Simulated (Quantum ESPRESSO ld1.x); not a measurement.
Species: Ra LXXXV. Configuration: [He] 2s1 3p1 (not the ground configuration).

Method: scalar-relativistic Kohn-Sham, LDA (Slater exchange, Perdew-Wang correlation), spin-polarised, spherical densities, point nucleus; open shells are filled with parallel spins first; computed with ld1.x of Quantum ESPRESSO 7.5.

Energy parts (eV):
part                     energy
total                 -277736.7
kinetic                356574.9
electron-nucleus      -638224.0
Hartree                  5874.1
exchange-correlation    -1961.7

Orbitals (lengths in bohr, moments of r in powers of bohr; <r^-3> diverges for s and p1/2):
| orbital | occ. | eigenvalue (eV) | <r^2> | <r^-3> |
|---|---|---|---|---|
| 1s up | 1 | -115903 | 0.0002935 | - |
| 1s down | 1 | -115856 | 0.0002933 | - |
| 2s up | 1 | -29180.8 | 0.004105 | - |
| 2s down | 0 | -29027.7 | 0.004108 | - |
| 3p up | 1 | -11573.3 | 0.02166 | 13760 |
| 3p down | 0 | -11478.7 | 0.02180 | 13680 |

The highest occupied level is 3p up at -11573.3 eV. The configuration is held as typed, so some empty levels lie below it. The density falls to 0.001 e/bohr^3 at r = 0.40 bohr. Spin moment in Bohr magnetons: 2. Summed over all electrons, <r^2> = 0.02635 bohr^2, which gives a Langevin (diamagnetic) susceptibility term of -0.0209 x 10^-6 cm^3/mol.

Run time: the calculation behind this took 0.58 s on one thread (processor not recorded).
